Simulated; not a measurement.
A set of 12 reactions (group exchange), with CCSD(T)/CBS values in kJ/mol:

| reaction | ΔE |
| --- | --- |
| `N#C[Si](Cl)(Cl)C#N` + CH₄ → `C[Si](Cl)(Cl)C#N` + `C#N` | 3.3 |
| `B[Se][SiH2][SiH3]` + `CF` → `B[Se]CF` + `[SiH3][SiH3]` | 101.5 |
| `B[O][AlH][BH2]` + CH₄ → `B[O][AlH][CH3]` + BH₃ | -23.9 |
| `CB([SiH3])CF` + `O[SiH](O)F` → `O[Si](O)(F)[SiH3]` + `CBCF` | -3.0 |
| `C=C(F)[SiH2]Cl` + `C=CN[SiH2]C` → `C[SiH2]N[SiH2]Cl` + `C=CC(=C)F` | -120.5 |
| `C[SiH2]P` + `CCC(Cl)CCl` → `P[SiH2]CCl` + `CCC(C)Cl` | 12.9 |
| `[NH2][GeH2][CH]=O` + `C[SiH3]` → `[NH2][GeH2][CH2][SiH3]` + `C=O` | -19.1 |
| `C=NC(C)=N` + `CC=O` → `CC(=N)C(C)=O` + `C=N` | -16.9 |
| `O[SiH2][Si](O)(F)F` + `C=C[SiH](O)O` → `O[SiH2]/C=C\[SiH](O)O` + `O[SiH](F)F` | -24.8 |
| `COC(C)(C)C#N` + CH₄ → `COC(C)(C)C` + `C#N` | 29.7 |
| `OC(Cl)Br` + SiH₄ → `OC([SiH3])Br` + HCl | -46.3 |
| `C[SiH2]P` + `CC` → `CC[SiH2]P` + CH₄ | 1.0 |

Gas-phase electronic energies from the program, PBE0-D4/def2-TZVP geometries. CCSD(T)/CBS adds triple-zeta CCSD(T) − MP2 to the extrapolated MP2 energy (def2 sets, frozen cores). This one scheme is used for every species. DFT in def2-TZVPP. B3LYP here is the variant with VWN-RPA as its local correlation; programs differ in this. For Br, Ge, Se outer-core shells are correlated without core-valence functions, which leaves a few kJ/mol of doubt a bond. Scalar relativity is left out up to krypton. Each species was taken in one conformer, which may not be the lowest.

Give the mean, mean absolute and largest difference (level minus CCSD(T)/CBS, kJ/mol) for: B3LYP-D4, ωB97X-V, PBE, r2SCAN, PBE0, B3LYP, HF/def2-TZVPP, MP2/def2-TZVPP, HF/def2-QZVPP, MP2/def2-QZVPP, SCS-MP2/def2-QZVPP, HF/CBS(def2), MP2/CBS(def2), CCSD/CBS(def2). (Best estimate.)

Computed: 
```tsv
level	mean	mean absolute	largest
B3LYP-D4	2.7	4.5	9.2
ωB97X-V	2.0	4.2	8.2
PBE	6.7	10.1	17.7
r2SCAN	3.6	5.3	11.9
PBE0	4.7	6.8	11.4
B3LYP	5.0	8.1	17.6
HF/def2-TZVPP	2.8	3.9	8.9
MP2/def2-TZVPP	-0.3	3.8	-8.7
HF/def2-QZVPP	2.8	4.0	8.8
MP2/def2-QZVPP	-0.3	3.7	-7.7
SCS-MP2/def2-QZVPP	0.5	2.5	5.9
HF/CBS(def2)	2.8	4.1	8.8
MP2/CBS(def2)	-0.3	3.6	-7.8
CCSD/CBS(def2)	0.0	0.9	2.1
```

The largest T1 diagnostic in the set is 0.015, for `C=O` (customary mark 0.02).

CCSD(T)/CBS is a level of theory with its own doubt, and the functionals carry their triple-zeta basis error, so these figures describe this set and don't rank the functionals.

Wall-clock times of runs on species here (2 to 18 atoms): PBE0-D4/def2-TZVPP single point (43 runs), 0.2 to 19 s each on 2 to 4 threads, plus one NVIDIA H100 GPU for 5 of the runs; wB97X-V/def2-TZVPP single point (43 runs), 0.6 to 27 s each on 2 to 4 threads, plus one NVIDIA H100 GPU for 5 of the runs; PBE0-D4/def2-TZVP relaxation (43 runs), 0.65 s to 1.7 min each on 2 to 4 threads, plus one NVIDIA H100 GPU for 6 of the runs; PBE0-D4/def2-TZVP vibrational analysis (33 runs), 1.5 s to 4.1 min each on 2 to 4 threads, plus one NVIDIA H100 GPU for 2 of the runs. They ran on various AMD EPYC, Arm Neoverse and Intel Xeon processors (where recorded). Some hosts and some GPUs were shared, and the program was a development build.
